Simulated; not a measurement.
Md VIII, configuration [Hg] 5f9 6p5 (not the ground configuration).

Method: scalar-relativistic Kohn-Sham, PBEsol, spin-polarised, spherical densities, finite nucleus; open shells are filled with parallel spins first (spin-orbit coupling, left out, can overturn this in heavy ions); Fermi nuclear charge, rms radius 5.89 fm (estimated from 0.836 A^(1/3) + 0.57 fm); computed with a radial shooting solver on a logarithmic mesh with Libxc functionals.

Energy parts (eV):
| part | energy |
|---|---|
| total | -968394.54 |
| kinetic | 1189762.91 |
| electron-nucleus | -2488799.43 |
| Hartree | 345573.46 |
| exchange-correlation | -14931.48 |

Orbitals (lengths in bohr, moments of r in powers of bohr; r(max) is where P^2 peaks; r(90%) holds 90 % of the orbital's charge):
orbital,occ.,eigenvalue (eV),r(max),r(90%)
1s up,1,-146273.2,0.006778,0.0221
1s down,1,-146273.2,0.006778,0.0221
2s up,1,-28470.91,0.04155,0.0778
2s down,1,-28470.83,0.04155,0.0778
2p up,3,-22803.93,0.03660,0.0779
2p down,3,-22803.84,0.03660,0.0779
3s up,1,-7477.076,0.1185,0.189
3s down,1,-7476.146,0.1185,0.189
3p up,3,-5936.662,0.1237,0.202
3p down,3,-5935.670,0.1237,0.202
3d up,5,-4787.255,0.1016,0.190
3d down,5,-4786.451,0.1016,0.190
4s up,1,-2082.582,0.2627,0.393
4s down,1,-2081.928,0.2627,0.393
4p up,3,-1581.216,0.2855,0.433
4p down,3,-1580.637,0.2855,0.433
4d up,5,-1143.368,0.2879,0.457
4d down,5,-1142.721,0.2879,0.457
4f up,7,-703.5775,0.2456,0.459
4f down,7,-702.6335,0.2457,0.459
5s up,1,-564.1773,0.5330,0.782
5s down,1,-561.4114,0.5324,0.780
5p up,3,-402.2460,0.5976,0.893
5p down,3,-398.8636,0.5968,0.891
5d up,5,-250.4547,0.6639,1.04
5d down,5,-246.6370,0.6625,1.04
5f up,7,-109.2629,0.7803,1.42
5f down,2,-105.2842,0.7784,1.43
6s up,1,-161.1390,1.087,1.62
6s down,1,-157.4264,1.089,1.63
6p up,3,-117.5043,1.282,1.94
6p down,2,-114.4577,1.289,1.96

The highest occupied level is 5f down at -105.28 eV. The spin density at the nucleus is -50.63 e/bohr^3 (1s -4.12, 2s -4.36, 3s -31.35, 4s 28.23, 5s -98.19, 6s 59.16). The density falls to 0.001 e/bohr^3 at r = 2.81 bohr. Summed over all electrons, <r^2> = 35.63 bohr^2, which gives a Langevin (diamagnetic) susceptibility term of -28.2 x 10^-6 cm^3/mol. The electron density at the nucleus is 1.494e+07 e/bohr^3 (large components only).

Timing: the calculation behind this took 0.34 s (wall time) on one thread (processor not recorded).
